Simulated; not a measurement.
The multiplicity was assumed; other spin states weren't computed. The geometry has D4h symmetry (within 0.05 Å) and had no frequency check at the DFT level, so a distortion to lower symmetry isn't ruled out.

Species: Cu phthalocyanine (charge 0, multiplicity 2).

Computed with PBE-D3(BJ)/def2-SVP. No frequencies were computed at this level.

Input:
```yaml
crystal:
  periodic: [false, false, false]
  atoms:
    - { symbol: Cu, position_ang: [0.000016, -0.000029, 0.000511] }
    - { symbol: N, position_ang: [1.962432, 0.000645, 0.055343] }
    - { symbol: N, position_ang: [2.367214, 2.36633, -0.007139] }
    - { symbol: C, position_ang: [2.745922, 1.109176, 0.016395] }
    - { symbol: C, position_ang: [2.745475, -1.110056, 0.055039] }
    - { symbol: C, position_ang: [4.13774, 0.702289, 0.008464] }
    - { symbol: C, position_ang: [4.137125, -0.704591, 0.023466] }
    - { symbol: C, position_ang: [5.324477, 1.415723, -0.021721] }
    - { symbol: C, position_ang: [5.323689, -1.419104, 0.01628] }
    - { symbol: C, position_ang: [6.506173, 0.69457, -0.028772] }
    - { symbol: C, position_ang: [6.505704, -0.69898, -0.009639] }
    - { symbol: H, position_ang: [5.315496, 2.493935, -0.03617] }
    - { symbol: H, position_ang: [5.314161, -2.497335, 0.029167] }
    - { symbol: H, position_ang: [7.450224, 1.219172, -0.048418] }
    - { symbol: H, position_ang: [7.449452, -1.224488, -0.016319] }
    - { symbol: N, position_ang: [0.001587, 1.962291, -0.072765] }
    - { symbol: N, position_ang: [-2.365461, 2.366657, -0.065135] }
    - { symbol: C, position_ang: [-1.108939, 2.745762, -0.061287] }
    - { symbol: C, position_ang: [1.110525, 2.745247, -0.029869] }
    - { symbol: C, position_ang: [-0.702721, 4.137376, -0.02527] }
    - { symbol: C, position_ang: [0.704019, 4.137375, -0.011784] }
    - { symbol: C, position_ang: [-1.416838, 5.323985, -0.010456] }
    - { symbol: C, position_ang: [1.417994, 5.323536, 0.023005] }
    - { symbol: C, position_ang: [-0.696193, 6.505711, 0.019406] }
    - { symbol: C, position_ang: [0.697275, 6.505567, 0.036379] }
    - { symbol: H, position_ang: [-2.495085, 5.314878, -0.021688] }
    - { symbol: H, position_ang: [2.496207, 5.314052, 0.036264] }
    - { symbol: H, position_ang: [-1.221368, 7.44959, 0.030567] }
    - { symbol: H, position_ang: [1.222304, 7.449285, 0.059512] }
    - { symbol: N, position_ang: [-1.96244, -0.000692, -0.054702] }
    - { symbol: N, position_ang: [-2.367213, -2.366366, 0.007864] }
    - { symbol: C, position_ang: [-2.745944, -1.109213, -0.015512] }
    - { symbol: C, position_ang: [-2.745468, 1.110013, -0.054682] }
    - { symbol: C, position_ang: [-4.137748, -0.702302, -0.007415] }
    - { symbol: C, position_ang: [-4.13711, 0.704577, -0.022887] }
    - { symbol: C, position_ang: [-5.32451, -1.415685, 0.023194] }
    - { symbol: C, position_ang: [-5.323654, 1.419129, -0.015919] }
    - { symbol: C, position_ang: [-6.506179, -0.694493, 0.030062] }
    - { symbol: C, position_ang: [-6.505682, 0.699052, 0.010332] }
    - { symbol: H, position_ang: [-5.315566, -2.49389, 0.038067] }
    - { symbol: H, position_ang: [-5.314078, 2.497355, -0.029268] }
    - { symbol: H, position_ang: [-7.450241, -1.219061, 0.050022] }
    - { symbol: H, position_ang: [-7.449415, 1.224587, 0.016816] }
    - { symbol: N, position_ang: [-0.001564, -1.962334, 0.073248] }
    - { symbol: N, position_ang: [2.365476, -2.366694, 0.065122] }
    - { symbol: C, position_ang: [1.108951, -2.745808, 0.061255] }
    - { symbol: C, position_ang: [-1.110519, -2.745282, 0.030195] }
    - { symbol: C, position_ang: [0.702731, -4.137405, 0.024729] }
    - { symbol: C, position_ang: [-0.704011, -4.137396, 0.011469] }
    - { symbol: C, position_ang: [1.416837, -5.324014, 0.009204] }
    - { symbol: C, position_ang: [-1.417995, -5.32354, -0.023866] }
    - { symbol: C, position_ang: [0.696185, -6.505722, -0.021218] }
    - { symbol: C, position_ang: [-0.697285, -6.505565, -0.038016] }
    - { symbol: H, position_ang: [2.495085, -5.314922, 0.020274] }
    - { symbol: H, position_ang: [-2.496209, -5.314036, -0.037008] }
    - { symbol: H, position_ang: [1.221353, -7.449598, -0.032981] }
    - { symbol: H, position_ang: [-1.222318, -7.449269, -0.061642] }
basis:
  gaussian: { orbitals: def2-svp }
hamiltonian:
  xc: pbe
  dispersion: d3bj
relax:
  max_steps: 150
  f_tol: 0.02
scf:
  lower_state_search: light
magnetization:
  spin_polarized: true
  initial_magnetization: 1
```

Output:

```
Functional definition: PBE
7744 factors; their error is unknown
mean field evaluation 1: about -89847.7251 eV, gradient 1.1e2 eV
mean field evaluation 2: about -89544.7506 eV, gradient 2.5e2 eV
mean field evaluation 4: about -89887.9367 eV, gradient 6.9e1 eV
mean field evaluation 8: about -89898.8379 eV, gradient 5.9e1 eV
mean field evaluation 16: about -89909.2819 eV, gradient 1.0e-5 eV
mean field evaluation 32: about -89905.9553 eV, gradient 4.8e0 eV
mean field -89909.28189561 eV, -3304.1051669636 hartree, gradient 1.1e-5 eV, S^2 0.751888; 4 other end points of the search recorded, 0 dependent functions left out
reference -89909.28198872 eV, -3304.1051703853 hartree; 147, 146 occupied and 524, 525 virtual orbitals, 7744 factors
relax step   1: F+E_penalty+E_count = -89911.91680475 eV  Δ(F+E_penalty+E_count) = +0.000e0 eV  max|allowed force component| = 1.092e0 eV/Å  Δτ_max = 0.0000 Å  (203 SCF iters, accepted)
these checks for a lower state are left out or cut short: starts, cluster_reference, orbital_swaps, neighbouring_geometries, increment
7744 factors; their error is unknown
mean field evaluation 64: about -89909.7607 eV, gradient 3.0e-5 eV
mean field -89909.76065051 eV, -3304.1227608818 hartree, gradient 3.0e-5 eV, S^2 0.751917; 0 other end points of the search recorded, 0 dependent functions left out
reference -89909.76074512 eV, -3304.1227643584 hartree; 147, 146 occupied and 524, 525 virtual orbitals, 7744 factors
relax step   2: F+E_penalty+E_count = -89912.38816940 eV  Δ(F+E_penalty+E_count) = -4.714e-1 eV  max|allowed force component| = 3.848e-1 eV/Å  Δτ_max = 0.0688 Å  (46 SCF iters, accepted)
these checks for a lower state are left out or cut short: starts, cluster_reference, orbital_swaps, neighbouring_geometries, increment
7744 factors; their error is unknown
mean field -89909.80997097 eV, -3304.1245733753 hartree, gradient 3.9e-5 eV, S^2 0.751949; 0 other end points of the search recorded, 0 dependent functions left out
reference -89909.81006621 eV, -3304.1245768751 hartree; 147, 146 occupied and 524, 525 virtual orbitals, 7744 factors
relax step   3: F+E_penalty+E_count = -89912.43326925 eV  Δ(F+E_penalty+E_count) = -4.510e-2 eV  max|allowed force component| = 7.377e-2 eV/Å  Δτ_max = 0.0383 Å  (44 SCF iters, accepted)
these checks for a lower state are left out or cut short: starts, cluster_reference, orbital_swaps, neighbouring_geometries, increment
7744 factors; their error is unknown
mean field -89909.81172182 eV, -3304.1246377177 hartree, gradient 2.5e-5 eV, S^2 0.751944; 0 other end points of the search recorded, 0 dependent functions left out
reference -89909.81181700 eV, -3304.1246412156 hartree; 147, 146 occupied and 524, 525 virtual orbitals, 7744 factors
relax step   4: F+E_penalty+E_count = -89912.43540789 eV  Δ(F+E_penalty+E_count) = -2.139e-3 eV  max|allowed force component| = 2.859e-2 eV/Å  Δτ_max = 0.0162 Å  (44 SCF iters, accepted)
these checks for a lower state are left out or cut short: starts, cluster_reference, orbital_swaps, neighbouring_geometries, increment
7744 factors; their error is unknown
mean field -89909.81126599 eV, -3304.1246209664 hartree, gradient 2.3e-5 eV, S^2 0.751948; 0 other end points of the search recorded, 0 dependent functions left out
reference -89909.81136115 eV, -3304.1246244634 hartree; 147, 146 occupied and 524, 525 virtual orbitals, 7744 factors
relax step   5: F+E_penalty+E_count = -89912.43569194 eV  Δ(F+E_penalty+E_count) = -2.841e-4 eV  max|allowed force component| = 1.590e-2 eV/Å  Δτ_max = 0.0093 Å  (45 SCF iters, accepted)
7744 factors; their error is unknown
mean field evaluation 96: about -89904.7375 eV, gradient 2.0e1 eV
mean field evaluation 128: about -89908.4593 eV, gradient 5.5e-1 eV
mean field -89909.81126599 eV, -3304.1246209663 hartree, gradient 3.5e-5 eV, S^2 0.751948; 4 other end points of the search recorded, 0 dependent functions left out
reference -89909.81136115 eV, -3304.1246244634 hartree; 147, 146 occupied and 524, 525 virtual orbitals, 7744 factors
Total energy: -89912.43578710 eV, -3304.2210703381 hartree
Atom 0 at     0.000002    -0.000001     0.000102 Å, force    -0.000008     0.000004    -0.000007 eV/Å
Atom 1 at     1.976808    -0.000380     0.003907 Å, force    -0.003603     0.000155    -0.000242 eV/Å
Atom 2 at     2.396801     2.395763     0.000316 Å, force    -0.013046    -0.012964    -0.000126 eV/Å
Atom 3 at     2.778563     1.123216     0.001404 Å, force    -0.000689    -0.015894    -0.000034 eV/Å
Atom 4 at     2.778030    -1.124338     0.006076 Å, force    -0.000011     0.015684    -0.000908 eV/Å
Atom 5 at     4.182273     0.707373     0.000789 Å, force     0.007071    -0.004359     0.000131 eV/Å
Atom 6 at     4.181954    -0.709134     0.004681 Å, force     0.007004     0.003916    -0.000607 eV/Å
Atom 7 at     5.381257     1.433792    -0.004031 Å, force    -0.003455    -0.004317     0.000428 eV/Å
Atom 8 at     5.380642    -1.436071     0.004986 Å, force    -0.003421     0.004328    -0.000166 eV/Å
Atom 9 at     6.580992     0.706105    -0.004495 Å, force     0.007837     0.003772     0.000686 eV/Å
Atom 10 at     6.580689    -0.708905     0.000338 Å, force     0.007503    -0.003688    -0.000281 eV/Å
Atom 11 at     5.365513     2.533354    -0.007867 Å, force     0.004481    -0.000307     0.000698 eV/Å
Atom 12 at     5.364501    -2.535630     0.008509 Å, force     0.004206     0.000376    -0.000827 eV/Å
Atom 13 at     7.541980     1.242838    -0.008823 Å, force    -0.001693    -0.003911     0.000734 eV/Å
Atom 14 at     7.541439    -1.246069     0.000038 Å, force    -0.001529     0.003871     0.000214 eV/Å
Atom 15 at     0.000477     1.976809    -0.003796 Å, force     0.000152    -0.003827     0.000288 eV/Å
Atom 16 at    -2.395670     2.396704    -0.007211 Å, force     0.012677    -0.012614    -0.000106 eV/Å
Atom 17 at    -1.123136     2.778512    -0.005515 Å, force     0.015615     0.000077     0.000948 eV/Å
Atom 18 at     1.124418     2.778074    -0.000860 Å, force    -0.015826    -0.000582     0.000393 eV/Å
Atom 19 at    -0.707328     4.182256    -0.003038 Å, force     0.003871     0.006996     0.000569 eV/Å
Atom 20 at     0.709179     4.181962     0.000651 Å, force    -0.004304     0.007080     0.000065 eV/Å
Atom 21 at    -1.433754     5.381254    -0.001905 Å, force     0.004417    -0.003424     0.000070 eV/Å
Atom 22 at     1.436116     5.380630     0.006474 Å, force    -0.004368    -0.003474    -0.000438 eV/Å
Atom 23 at    -0.706070     6.580981     0.003925 Å, force    -0.003721     0.007531     0.000133 eV/Å
Atom 24 at     0.708942     6.580673     0.008363 Å, force     0.003789     0.007890    -0.000638 eV/Å
Atom 25 at    -2.533321     5.365591    -0.005109 Å, force     0.000380     0.004191     0.000700 eV/Å
Atom 26 at     2.535672     5.364414     0.010049 Å, force    -0.000314     0.004463    -0.000517 eV/Å
Atom 27 at    -1.242822     7.541961     0.005533 Å, force     0.003884    -0.001530    -0.000408 eV/Å
Atom 28 at     1.246087     7.541427     0.013617 Å, force    -0.003929    -0.001708    -0.000799 eV/Å
Atom 29 at    -1.976806     0.000377    -0.003679 Å, force     0.003603    -0.000139     0.000231 eV/Å
Atom 30 at    -2.396800    -2.395764    -0.000072 Å, force     0.013061     0.012954     0.000091 eV/Å
Atom 31 at    -2.778562    -1.123217    -0.001029 Å, force     0.000701     0.015898     0.000045 eV/Å
Atom 32 at    -2.778027     1.124336    -0.005832 Å, force     0.000007    -0.015686     0.000906 eV/Å
Atom 33 at    -4.182270    -0.707374    -0.000195 Å, force    -0.007075     0.004364    -0.000130 eV/Å
Atom 34 at    -4.181951     0.709133    -0.004192 Å, force    -0.007006    -0.003913     0.000591 eV/Å
Atom 35 at    -5.381255    -1.433790     0.004878 Å, force     0.003459     0.004317    -0.000442 eV/Å
Atom 36 at    -5.380639     1.436071    -0.004369 Å, force     0.003421    -0.004334     0.000176 eV/Å
Atom 37 at    -6.580988    -0.706103     0.005488 Å, force    -0.007858    -0.003779    -0.000697 eV/Å
Atom 38 at    -6.580685     0.708907     0.000536 Å, force    -0.007490     0.003685     0.000282 eV/Å
Atom 39 at    -5.365510    -2.533352     0.008802 Å, force    -0.004484     0.000304    -0.000719 eV/Å
Atom 40 at    -5.364496     2.535630    -0.007989 Å, force    -0.004207    -0.000375     0.000836 eV/Å
Atom 41 at    -7.541976    -1.242835     0.010024 Å, force     0.001698     0.003918    -0.000734 eV/Å
Atom 42 at    -7.541435     1.246072     0.000950 Å, force     0.001523    -0.003871    -0.000216 eV/Å
Atom 43 at    -0.000475    -1.976812     0.003931 Å, force    -0.000163     0.003824    -0.000296 eV/Å
Atom 44 at     2.395672    -2.396706     0.007232 Å, force    -0.012682     0.012605     0.000101 eV/Å
Atom 45 at     1.123139    -2.778514     0.005420 Å, force    -0.015611    -0.000080    -0.000940 eV/Å
Atom 46 at    -1.124416    -2.778075     0.000896 Å, force     0.015833     0.000579    -0.000386 eV/Å
Atom 47 at     0.707331    -4.182258     0.002588 Å, force    -0.003872    -0.006997    -0.000569 eV/Å
Atom 48 at    -0.709178    -4.181964    -0.001001 Å, force     0.004311    -0.007080    -0.000070 eV/Å
Atom 49 at     1.433756    -5.381256     0.001021 Å, force    -0.004409     0.003422    -0.000057 eV/Å
Atom 50 at    -1.436114    -5.380629    -0.007142 Å, force     0.004365     0.003471     0.000441 eV/Å
Atom 51 at     0.706072    -6.580981    -0.005150 Å, force     0.003713    -0.007526    -0.000122 eV/Å
Atom 52 at    -0.708941    -6.580672    -0.009477 Å, force    -0.003782    -0.007878     0.000648 eV/Å
Atom 53 at     2.533323    -5.365593     0.004134 Å, force    -0.000381    -0.004190    -0.000687 eV/Å
Atom 54 at    -2.535670    -5.364411    -0.010637 Å, force     0.000311    -0.004467     0.000514 eV/Å
Atom 55 at     1.242824    -7.541960    -0.007130 Å, force    -0.003880     0.001532     0.000433 eV/Å
Atom 56 at    -1.246085    -7.541424    -0.015012 Å, force     0.003923     0.001708     0.000813 eV/Å
Dipole moment:    -0.000000     0.000001    -0.000050 e Å
```

Cost: roughly 25 core-minutes.
